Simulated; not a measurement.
The numbers below are computed, except where a source is named.
Hf2+, configuration [Xe] 4f14 5d1 6d1 (not the ground configuration). Code: a radial shooting solver on a logarithmic mesh with Libxc functionals. Model: scalar-relativistic Kohn-Sham, exchange-only LDA, spin-polarised, spherical densities, finite nucleus; open shells are filled with parallel spins first (spin-orbit coupling, left out, can overturn this in heavy ions); Fermi nuclear charge, rms radius 5.347 fm.

Radial electron density D(r) = 4 pi r^2 rho(r):

```
   r/bohr * D(r) (the largest magnitude, 131, reaches the edge; | marks zero)
 0.001138 |  *
 0.001336 |   *
 0.001568 |     *
  0.00184 |      *
 0.002176 |        *
 0.002554 |          *
 0.002997 |             *
 0.003517 |                *
 0.004161 |                   *
 0.004883 |                       *
  0.00573 |                           *
 0.006724 |                               *
 0.007954 |                                   *
 0.009334 |                                      *
  0.01095 |                                        *
  0.01285 |                                        *
  0.01521 |                                        *
  0.01784 |                                      *
  0.02094 |                                    *
  0.02457 |                                    *
  0.02884 |                                    *
  0.03411 |                                        *
  0.04003 |                                             *
  0.04698 |                                                   *
  0.05513 |                                                      *
  0.06521 |                                                     *
  0.07653 |                                                 *
  0.08981 |                                            *
   0.1054 |                                         *
   0.1247 |                                            *
   0.1463 |                                                *
   0.1717 |                                                 *
   0.2015 |                                           *
   0.2383 |                                 *
   0.2797 |                         *
   0.3282 |                        *
   0.3852 |                           *
   0.4556 |                             *
   0.5347 |                         *
   0.6275 |                  *
   0.7363 |            *
   0.8641 |        *
    1.022 |      *
      1.2 |    *
    1.408 |   *
    1.652 | *
    1.954 |*
    2.293 |*
    2.691 *
    3.158 *
    3.736 *
    4.384 *
    5.144 *
    6.037 *
    7.141 *
    8.381 *
    9.835 *
    11.54 *
    13.65 *
```

D(r) has 5 maxima, at r = 0.0130, 0.0588, 0.162, 0.438, 4.90 bohr, and minima at 0.0248, 0.106, 0.308, 3.56 bohr, inside which lie 1.91, 11.12, 29.76, 69.07 electrons.

Timing: the calculation behind this needed 0.28 s of wall time on one thread (processor not recorded).
